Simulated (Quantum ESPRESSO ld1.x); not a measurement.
Pu4+, configuration [Rn] 5f4. All-electron calculation, scalar-relativistic Kohn-Sham, LDA (Slater exchange, Perdew-Zunger correlation), spin-unpolarised, spherical densities, point nucleus. Program: ld1.x of Quantum ESPRESSO 7.5.

Unscreened Slater integrals over Kohn-Sham orbitals (eV).

integral     value
F0(5f,5f)   20.136
F2(5f,5f)   10.087
F4(5f,5f)   6.5943
F6(5f,5f)   4.8416
F0(5f,6p)   16.456
F2(5f,6p)   7.4984
G2(5f,6p)   5.0094
G4(5f,6p)   3.7213
F0(5f,6s)   18.637
G3(5f,6s)   6.0318
F0(5f,5d)   23.450
F2(5f,5d)   11.147
F4(5f,5d)   7.1779
G1(5f,5d)   13.212
G3(5f,5d)   8.1664
G5(5f,5d)   5.8289
F0(5f,5p)   24.448
F2(5f,5p)   10.663
G2(5f,5p)   8.5372
G4(5f,5p)   5.8158
F0(6p,6p)   14.726
F2(6p,6p)   8.1044
F0(6p,6s)   15.960
G1(6p,6s)   10.008
F0(6p,5d)   17.862
F2(6p,5d)   6.0830
G1(6p,5d)   1.7958
G3(6p,5d)   1.7267
F0(6p,5p)   18.240
F2(6p,5p)   5.2763
G0(6p,5p)  0.91123
G2(6p,5p)   1.2523
F0(6s,6s)   17.758
F0(6s,5d)   20.836
G2(6s,5d)   3.6452
F0(6s,5p)   21.419
G1(6s,5p)   1.9280
F0(5d,5d)   29.162
F2(5d,5d)   15.448
F4(5d,5d)   10.532
F0(5d,5p)   31.229
F2(5d,5p)   16.326
G1(5d,5p)   20.392
G3(5d,5p)   12.866
F0(5p,5p)   33.935
F2(5p,5p)   18.287

Derived for the open shells (J is the average intra-shell exchange parameter used in DFT+U). 5f: F4/F2 = 0.654, F6/F2 = 0.480, J = (286 F2 + 195 F4 + 250 F6)/6435 = 0.8362 eV.

Timing: the calculation behind this took 0.82 s (wall time) on one thread (processor not recorded).
